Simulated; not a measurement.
Compare A (`FC1=CCC1(F)F`) with its isomer B (`CC#CC(F)(F)F`).

Calculated with an electronic-structure code (gas phase, PBE0-D4/def2-TZVP geometries, no zero-point term in ΔE). CCSD(T)/CBS adds triple-zeta CCSD(T) − MP2 to the extrapolated MP2 energy (def2 sets, frozen cores). Functionals use def2-TZVPP.

(1) Which isomer does CCSD(T)/CBS put lower? Give the gap. (Estimate.)

(2) Give E(B) − E(A) in kJ/mol with B2PLYP, PBE0-D4, r2SCAN-D4, HF/def2-TZVPP, LDA (SPW92), BLYP-D4, CCSD(T)/def2-TZVPP. (Best estimate.)

(3) Does the order hold for the free energy at 298.15 K (harmonic terms from PBE0-D4)? (Estimate.)

Largest T1 diagnostic: 0.012.

Results:

(1) The program gave: B, by 13.1 kJ/mol.

(2) The program gave: B2PLYP -26.7, PBE0-D4 3.9, r2SCAN-D4 -12.6, HF/def2-TZVPP -33.3, LDA (SPW92) 13.1, BLYP-D4 -23.2, CCSD(T)/def2-TZVPP -16.9. The order is the other way round with PBE0-D4, LDA (SPW92).

(3) The program gave: Yes: G(B) − G(A) = -23.9 kJ/mol. Modes under 60 cm⁻¹, often nearly free rotors, make the harmonic entropy too high.

From BLYP to BHLYP (50 % exact exchange), in def2-TZVPP and without D4, E(B) − E(A) moves by +9.7 kJ/mol. At CCSD(T), def2-SVP lies −16.4 kJ/mol from the extrapolated value and def2-TZVPP −3.8 kJ/mol.

Wall times of runs on species here (10 atoms): BLYP-D4/def2-TZVPP single point (2 runs), 1.9 to 2.8 s each; CCSD(T)/def2-TZVPP single point (2 runs), 5.6 min each. They ran on 4 threads of Arm Neoverse V1 or Arm Neoverse V2. The hosts were shared with other jobs. The program was a development build.
